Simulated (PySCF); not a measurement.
C5H12O2Si.
Geometry (PBE0-D3(BJ)/def2-SVP, Å), atoms numbered from 1 in this order:
```xyz
20
C5H12O2Si angstrom
C     -2.242   -0.122    1.213
C     -2.036   -0.037   -0.297
Si    -0.247    0.059   -0.782
O      0.566   -1.279   -0.203
C      1.932   -1.184    0.134
C      2.227    0.037    0.994
C      1.830    1.339    0.311
O      0.461    1.368   -0.024
H     -1.818    0.760    1.718
H     -1.739   -1.009    1.629
H     -3.308   -0.184    1.479
H     -2.476   -0.909   -0.811
H     -2.544    0.848   -0.720
H     -0.054    0.166   -2.261
H      2.211   -2.106    0.670
H      2.552   -1.149   -0.786
H      1.678   -0.052    1.947
H      3.302    0.064    1.236
H      2.450    1.485   -0.598
H      2.033    2.196    0.974
```

Definitions: NICS(0) = −σiso at the ring centroid; NICS(1) = −σiso and NICS(1)zz = −σzz at ±1 Å along the ring normal z. Level: GIAO PBE0/pcSseg-1 (PySCF, non-relativistic, gas phase) on the PBE0-D3(BJ)/def2-SVP geometry, one conformer.

Ring bond lengths (Å), with Mayer bond orders in brackets: Si3–O4 1.670 (0.93), O4–C5 1.410 (0.90), C5–C6 1.523 (1.03), C6–C7 1.523 (1.03), C7–O8 1.410 (0.90), O8–Si3 1.669 (0.93).

Q: What do the NICS probes read (ppm)?

A: 
```json
{"ring": "Si3–O4–C5–C6–C7–O8", "type": "6-membered ring with 2 O and Si; formal bonds all single", "NICS(0)": "-1.4", "NICS(1), two faces": "-0.3 / -1.3", "NICS(1)zz, two faces": "2.3 / 4.0", "rms pucker (Å)": "0.20", "centre to ring atoms, mean (Å)": "1.49"}
```

Q: What can be read from them?

A: 
- Si3–O4–C5–C6–C7–O8: mean NICS(1)zz 3.2 ppm, deshielded. Si3, C5, C6, C7 have four or more neighbours, so the value isn't read as a sign of a π ring current.

Q: Give the inner angles of the rings and the Hirshfeld charges of the ring atoms.

A: 
- Si3–O4–C5–C6–C7–O8: Si3 105.3° (+0.462 e), O4 120.0° (-0.240 e), C5 112.1° (+0.006 e), C6 112.4° (-0.082 e), C7 112.1° (+0.007 e), O8 120.3° (-0.240 e); sum 682.3° against 720° for a flat convex ring.

Q: What are the shieldings of the ring atoms and their hydrogens in the same run (means over atoms taken as equivalent)?

A: 
| atoms | environment | σ isotropic (ppm) | principal values of the symmetric part, first atom (ppm) |
| --- | --- | --- | --- |
| Si3 | oxygen-bound silicon | 361.6 | 307.1, 362.8, 414.9 |
| O4 (×2) | silyl ether oxygen | 283.9 | 224.9, 289.6, 336.9 |
| C5 (×2) | sp3 carbon bound to oxygen | 118.2 | 95.3, 106.9, 152.3 |
| C6 | ring CH2 carbon | 149.7 | 137.7, 152.1, 159.4 |
| H14 | Si–H hydrogen | 26.30 | 23.2, 23.6, 32.1 |
| H15 (×2) | methylene hydrogen | 27.16 | 22.3, 26.3, 32.9 |
| H16 (×2) | methylene hydrogen | 27.23 | 22.8, 26.1, 32.8 |
| H17 | methylene hydrogen | 29.05 | 26.8, 27.0, 33.3 |
| H18 | methylene hydrogen | 30.22 | 26.5, 27.2, 36.9 |

Q: How do the values depend on the level or the medium?

A: 
```csv
level,"NICS(0), Si3–O4–C5–C6–C7–O8","mean NICS(1)zz, Si3–O4–C5–C6–C7–O8"
"PBE0/pcSseg-1, gas",-1.4,3.2
"PBE0/pcSseg-1, IEF-PCM acetonitrile",-1.3,3.3
"PBE0/pcSseg-1, IEF-PCM chloroform",-1.3,3.2
```

The geometry is the same throughout; the continuum's cavity takes Bondi-type radii × 1.2.

The run took 45 s wall on AMD EPYC 7R43, one thread (shared host), and the process peaked at 0.94 GiB of memory. This is the whole shielding run at PBE0/pcSseg-1, SCF included.
